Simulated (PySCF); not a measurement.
Someone meant to run CASSCF(9,7)/6-31G (PySCF) on C3H6O, charge +1, doublet, at a GFN2-xTB geometry (a state made from the parent by changing its charge; the spin is typed, not shown lowest).

Here is a job for PySCF.
```python
from pyscf import gto, scf, mcscf
import numpy

mol = gto.Mole()
mol.atom = '''
    C    -1.187981   -0.164407   -0.706428
    C    -0.012116    0.000682    0.242360
    C     1.252559    0.160771   -0.585336
    O    -0.070671    0.003979    1.413657
    H    -1.279607   -1.237221   -0.903000
    H    -1.055255    0.361213   -1.649191
    H    -2.076996    0.193541   -0.179144
    H     2.084453   -0.193961    0.029985
    H     1.214372   -0.370172   -1.533670
    H     1.363634    1.232489   -0.777811
'''
mol.basis = '6-31g'
mol.charge = 1
mol.spin = 1
mol.verbose = 4
mol.build()

mf = scf.ROHF(mol)
mf.kernel()
mc = mcscf.CASSCF(mf, 49, 9)
mc.fix_spin_(ss=0.75)
mc.kernel()
occ = numpy.linalg.eigvalsh(mc.fcisolver.make_rdm1(mc.ci, mc.ncas, mc.nelecas))[::-1]
ss = mc.fcisolver.spin_square(mc.ci, mc.ncas, mc.nelecas)[0]
print('natural occupations', occ.round(4), ' <S^2>', round(ss, 4))
```

The log (banner, timings and long lists left out):

```
SCF conv_tol = 1e-09
SCF conv_tol_grad = None
SCF max_cycles = 50
direct_scf = True
direct_scf_tol = 1e-13
num. doubly occ = 15  num. singly occ = 1
Set gradient conv threshold to 3.16228e-05
init E= -192.577256978743
  HOMO = -0.274515204577674  LUMO = 0.0405339737698605  gap/eV = 8.57292
cycle= 1 E= -191.320736116323  delta_E= 1.26  |g|= 0.768  |ddm|= 1.89
  HOMO = -0.545417794935034  LUMO = -0.208095813260466  gap/eV = 9.17900
cycle= 2 E= -191.354129203348  delta_E= -0.0334  |g|= 0.902  |ddm|= 1.01
  HOMO = -0.57273565035408  LUMO = -0.168129858379686  gap/eV = 11.00988
cycle= 3 E= -191.521019882987  delta_E= -0.167  |g|= 0.0885  |ddm|= 0.559
  HOMO = -0.50213855637827  LUMO = -0.121505334181332  gap/eV = 10.35756
cycle= 4 E= -191.531059795772  delta_E= -0.01  |g|= 0.0969  |ddm|= 0.148
  HOMO = -0.507969783184696  LUMO = -0.126423078448501  gap/eV = 10.38241
cycle= 5 E= -191.538586317465  delta_E= -0.00753  |g|= 0.0675  |ddm|= 0.135
  HOMO = -0.520762350016299  LUMO = -0.128784904842888  gap/eV = 10.66625
cycle= 6 E= -191.544604462021  delta_E= -0.00602  |g|= 0.0274  |ddm|= 0.178
  HOMO = -0.528321957396201  LUMO = -0.130186370555349  gap/eV = 10.83382
cycle= 7 E= -191.54469303074  delta_E= -8.86e-05  |g|= 0.01  |ddm|= 0.0312
  HOMO = -0.527161063538475  LUMO = -0.130835997496037  gap/eV = 10.78455
cycle= 8 E= -191.545012190369  delta_E= -0.000319  |g|= 0.0027  |ddm|= 0.0444
  HOMO = -0.527616907066335  LUMO = -0.13109248895871  gap/eV = 10.78998
cycle= 9 E= -191.545017345599  delta_E= -5.16e-06  |g|= 0.00104  |ddm|= 0.00727
  HOMO = -0.527596385343551  LUMO = -0.131178318290653  gap/eV = 10.78709
cycle= 10 E= -191.545019442697  delta_E= -2.1e-06  |g|= 0.000278  |ddm|= 0.00309
  HOMO = -0.52756362620699  LUMO = -0.131156011516621  gap/eV = 10.78680
cycle= 11 E= -191.545019491808  delta_E= -4.91e-08  |g|= 0.000111  |ddm|= 0.000392
  HOMO = -0.527526122647348  LUMO = -0.13116108823902  gap/eV = 10.78564
cycle= 12 E= -191.545019497201  delta_E= -5.39e-09  |g|= 3.01e-05  |ddm|= 0.000204
  HOMO = -0.527524784330426  LUMO = -0.13115770411006  gap/eV = 10.78570
cycle= 13 E= -191.545019499318  delta_E= -2.12e-09  |g|= 1.31e-05  |ddm|= 0.000111
  HOMO = -0.527523418689676  LUMO = -0.131157466145947  gap/eV = 10.78567
cycle= 14 E= -191.545019499936  delta_E= -6.18e-10  |g|= 7.22e-06  |ddm|= 4.62e-05
  HOMO = -0.527524237479966  LUMO = -0.131157732775584  gap/eV = 10.78568
Extra cycle  E= -191.545019500064  delta_E= -1.28e-10  |g|= 5.61e-06  |ddm|= 1.5e-05
converged SCF energy = -191.545019500064
Traceback (most recent call last):
  File "input.py", line 27, in <module>
  File "site-packages/pyscf/mcscf/mc1step.py", line 870, in kernel
  File "site-packages/pyscf/mcscf/casci.py", line 878, in check_sanity
AssertionError
```

Why isn't this the intended calculation, and what should change?

The active space reaches past the basis. The run stops with an error: `AssertionError`. Mend: 7 orbitals.
```diff
 mf.kernel()
-mc = mcscf.CASSCF(mf, 49, 9)
+mc = mcscf.CASSCF(mf, 7, 9)
 mc.fix_spin_(ss=0.75)
```
The mended run converges to -191.62743 Eh.
